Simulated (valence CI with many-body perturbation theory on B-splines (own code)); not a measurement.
The numbers below are computed, except where a source is named.
## Energy levels of Ac68+

Method: configuration interaction combined with many-body perturbation theory (CI+MBPT): three valence electrons over a frozen Dirac-Fock core [Ar], radial functions for each j: 9 s, 9 p, 10 d, 8 f, 5 g, 3 h, 1 i, with the one-electron correlation potential Σ1, the two-electron term Σ2, the three-electron term Σ3, Breit, model QED; selected CI, second order for the rest (own B-spline code, finite nucleus).

The last digits are not significant, and no measured levels were compared; by estimate large intervals hold to a few tenths of a per cent, small ones and those within an open d or f shell to about a per cent. The list stops below the first excitations out of the core. Only levels of the ground parity were solved; by the run's estimate the other parity begins above the list, which can be wrong where configurations are misplaced.

Levels 1 to 7 of 7, with energies above the lowest level, (3d3/2^3) J=3/2. "Leading %" is the weight of the configuration and term that name the level; weights of strongly mixed levels are sums over their largest components and can fall short. In the jj column 3d3/2^4 stands for four electrons in 3d with j = 3/2.

| No. | Configuration | Term | J | E (eV) | Leading % | g | Leading jj |
| --- | --- | --- | --- | --- | --- | --- | --- |
| 1 | 3d³ | ²D | 3/2 | 0.00 | 43 | 0.746 | 3d3/2^3 (100 %) |
| 2 | 3d³ | ⁴F | 5/2 | 165.62 | 78 | 1.051 | 3d3/2^2 3d5/2 (100 %) |
| 3 | 3d³ | ⁴P | 3/2 | 173.20 | 38 | 1.142 | 3d3/2^2 3d5/2 (100 %) |
| 4 | 3d³ | ²H | 9/2 | 176.85 | 50 | 1.014 | 3d3/2^2 3d5/2 (100 %) |
| 5 | 3d³ | ²G | 7/2 | 178.25 | 51 | 1.020 | 3d3/2^2 3d5/2 (99 %) |
| 6 | 3d³ | ⁴P | 1/2 | 180.05 | 56 | 1.761 | 3d3/2^2 3d5/2 (100 %) |
| 7 | 3d³ | ²D | 5/2 | 211.62 | 52 | 1.192 | 3d3/2^2 3d5/2 (99 %) |

The ionisation energy to 3d² ³F2 of the next ion comes out as 8123.1 eV (NIST: 8120 ± 50 eV (theoretical)). All 7 levels together are meant to be complete up to 297.83 eV.

Time and hardware: the calculation behind this took 33 s of wall time on one thread of Arm Neoverse V1. The host was shared with other jobs, which can slow a run.
